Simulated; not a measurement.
Values are calculated unless marked as measured or tabulated.
Question: Ac29+, 60 electrons, occupied as [Kr] 4d10 4f14. Level of theory: Dirac Kohn-Sham, exchange-only PBE, spin-unpolarised, spherical densities, finite nucleus; Fermi nuclear charge, rms radius 5.6697 fm (a radial shooting solver on a logarithmic mesh with Libxc functionals). Some entries of the table are withheld. Estimate them.

| orbital | occ. | eigenvalue (Ry) | <r^2> (bohr^2) |
|---|---|---|---|
| 1s1/2 | 2 | -7908.187 | 0.0002874 |
| 2s1/2 | 2 | -1507.365 | (1) |
| 2p1/2 | 2 | -1455.580 | 0.002947 |
| 2p3/2 | 4 | -1216.470 | 0.004115 |
| 3s1/2 | 2 | -419.1635 | 0.02744 |
| 3p1/2 | 2 | -395.3986 | (2) |
| 3p3/2 | 4 | -340.6215 | (3) |
| 3d3/2 | 4 | -302.1649 | 0.02321 |
| 3d5/2 | 6 | -290.8277 | 0.02485 |
| 4s1/2 | 2 | -146.0422 | 0.1264 |
| 4p1/2 | 2 | -135.3512 | 0.1262 |
| 4p3/2 | 4 | -120.9927 | 0.1526 |
| 4d3/2 | 4 | -103.6928 | (4) |
| 4d5/2 | 6 | -100.9751 | (5) |
| 4f5/2 | 6 | -78.29752 | 0.1492 |
| 4f7/2 | 8 | -77.58301 | 0.1529 |

Answer: 
(1) 2s1/2 <r^2> (bohr^2): 0.004254
(2) 3p1/2 <r^2> (bohr^2): 0.02470
(3) 3p3/2 <r^2> (bohr^2): 0.03084
(4) 4d3/2 <r^2> (bohr^2): 0.1514
(5) 4d5/2 <r^2> (bohr^2): 0.1595

Cost: the run behind this needed 0.1 s of wall time on one thread (processor not recorded).
